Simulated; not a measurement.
Reactions of GaH$_{5}$OSi (`[SiH3][O][GaH2]`).

Computed with an electronic-structure code on PBE0-D4/def2-TZVP structures; ΔE is electronic, products minus reactants. CBS: MP2 limit from def2 TZ/QZ plus the TZ coupled-cluster correction, frozen cores. This one scheme is used for every species. Functionals use def2-TZVPP. For Br, Ga outer-core shells are correlated without core-valence functions, which leaves a few kJ/mol of doubt a bond. Scalar relativity is left out up to krypton. Each species was taken in one conformer, which may not be the lowest. Close contacts that the SMILES don't draw, and that count in the energies: O···Ga 2.33 Å in `C[B]([GaH2])CO`.

```json
{"reaction": "`[SiH3][O][GaH2]` + `F[Si]1(Br)BC1` → `[SiH3][O][GaH][Br]` + `F[SiH]1BC1`", "ωB97X-V (kJ/mol)": "-37", "PBE0-D4 (kJ/mol)": "-34", "MP2/CBS(def2) (kJ/mol)": "-35"}
{"reaction": "`[SiH3][O][GaH2]` + `CB(C)CO` → `C[B]([GaH2])CO` + `CO[SiH3]`", "ωB97X-V (kJ/mol)": "183", "PBE0-D4 (kJ/mol)": "179", "MP2/CBS(def2) (kJ/mol)": "196"}
{"reaction": "`[SiH3][O][GaH2]` + `B1CO1` → `[GaH2][CH]1BO1` + `O[SiH3]`", "ωB97X-V (kJ/mol)": "94", "PBE0-D4 (kJ/mol)": "86", "MP2/CBS(def2) (kJ/mol)": "89"}
{"reaction": "`[SiH3][O][GaH2]` + `CO[SiH2]S` → `CO[SiH]([SiH3])S` + `[OH][GaH2]`", "ωB97X-V (kJ/mol)": "91", "PBE0-D4 (kJ/mol)": "75", "MP2/CBS(def2) (kJ/mol)": "98"}
{"reaction": "`[SiH3][O][GaH2]` + `CB(Cl)CF` → `FC[B](Cl)[GaH2]` + `CO[SiH3]`", "ωB97X-V (kJ/mol)": "202", "PBE0-D4 (kJ/mol)": "196", "MP2/CBS(def2) (kJ/mol)": "216"}
{"reaction": "`[SiH3][O][GaH2]` + `N#CO` → `N#C[O][GaH2]` + `O[SiH3]`", "ωB97X-V (kJ/mol)": "-19", "PBE0-D4 (kJ/mol)": "-20", "MP2/CBS(def2) (kJ/mol)": "-20"}
```

Question: Give the CCSD(T)/CBS values in the same order. (Best estimate.)

Answer: Computed: -37, 185, 89, 92, 204, -18 kJ/mol.

Largest T1 diagnostic: 0.016, for `B1CO1`.

Wall-clock times of runs on species here (4 to 14 atoms): PBE0-D4/def2-TZVPP single point (17 runs), 1 to 14 s each on 2 to 4 threads, plus one NVIDIA H100 GPU for one of the runs; PBE0-D4/def2-TZVP vibrational analysis (15 runs), 22 s to 10 min each on 2 to 4 threads, plus one NVIDIA H100 GPU for 2 of the runs. They ran on various AMD EPYC, Arm Neoverse and Intel Xeon processors (where recorded). Some hosts and some GPUs were shared, and the program was a development build.
